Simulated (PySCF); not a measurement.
F$_{4}$Hf, charge +1, doublet, at a GFN2-xTB geometry of the triplet parent, held fixed (nearly square-planar, whereas ground-state HfF$_{4}$ is tetrahedral) (the multiplicity is a formal guess) (core potentials on Hf).

Input for PySCF:
```python
from pyscf import gto, scf, dft

mol = gto.M(
    atom='''
Hf   -0.016864    0.002519   -0.000394
F     0.409162    1.233944   -1.338766
F    -0.030610   -1.290481    1.347608
F    -0.291788   -1.320995   -1.289126
F     0.048147    1.357384    1.283435
''',
    basis='def2-svp',
    ecp={'Hf': 'def2-svp'},
    charge=1,
    spin=1,
    verbose=4,
)

mf = dft.ROKS(mol)
mf.xc = 'm062x'
mf.kernel()
```

**Question.** What does this run give for the nuclear repulsion energy, Mulliken (on the basis functions themselves) charges in atom order, total energy, number of basis functions?

**Answer.** 
```json
{
  "nuclear_repulsion_energy": "210.1368 Eh",
  "Mulliken (on the basis functions themselves) charges in atom order": "Hf1 1.79, F2 -0.20, F3 -0.20, F4 -0.20, F5 -0.20",
  "total_energy": "-446.5593 Eh",
  "number_of_basis_functions": "88"
}
```

These values belong to the state on which the SCF converged, which isn't shown to be the lowest.
